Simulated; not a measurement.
Question: All-electron atom: the californium ion Cf39+ in [Kr] 4d10 4f13. All-electron calculation, scalar-relativistic Kohn-Sham, LB94 model potential, spin-polarised, spherical densities, finite nucleus; open shells are filled with parallel spins first (spin-orbit coupling, left out, can overturn this in heavy ions); Fermi nuclear charge, rms radius 5.84 fm (estimated from 0.836 A^(1/3) + 0.57 fm). Program: a radial shooting solver on a logarithmic mesh with Libxc functionals. Some entries of the table are withheld. Estimate them.

| orbital | occ. | eigenvalue (hartree) | <1/r> (bohr^-1) | r(max) (bohr) |
|---|---|---|---|---|
| 1s down | 1 | -5046.163 | 138.2 | 0.007204 |
| 1s up | 1 | -5046.163 | 138.2 | 0.007204 |
| 2s down | 1 | -1009.401 | 32.64 | 0.04364 |
| 2s up | 1 | -1009.399 | 32.64 | 0.04364 |
| 2p down | 3 | -828.7840 | 26.26 | 0.03801 |
| 2p up | 3 | -828.7825 | 26.26 | 0.03801 |
| 3s up | 1 | -297.0705 | 11.97 | 0.1240 |
| 3s down | 1 | -297.0621 | 11.97 | 0.1240 |
| 3p up | 3 | -247.5935 | 10.21 | 0.1283 |
| 3p down | 3 | -247.5810 | 10.21 | 0.1283 |
| 3d up | 5 | -208.8846 | 9.404 | 0.1051 |
| 3d down | 5 | -208.8767 | 9.404 | 0.1051 |
| 4s up | 1 | -113.0980 | 5.310 | 0.2735 |
| 4s down | 1 | -113.0303 | 5.309 | 0.2735 |
| 4p up | 3 | -96.71591 | (1) | 0.2946 |
| 4p down | 3 | -96.65294 | (2) | 0.2946 |
| 4d up | 5 | -81.81875 | (3) | 0.2955 |
| 4d down | 5 | -81.75715 | (4) | 0.2955 |
| 4f up | 7 | -66.85598 | 3.906 | 0.2495 |
| 4f down | 6 | -66.79496 | 3.906 | 0.2495 |

Answer: 
(1) 4p up <1/r> (bohr^-1): 4.613
(2) 4p down <1/r> (bohr^-1): 4.611
(3) 4d up <1/r> (bohr^-1): 4.201
(4) 4d down <1/r> (bohr^-1): 4.200

The calculation behind this took 0.29 s on one thread (processor not recorded).
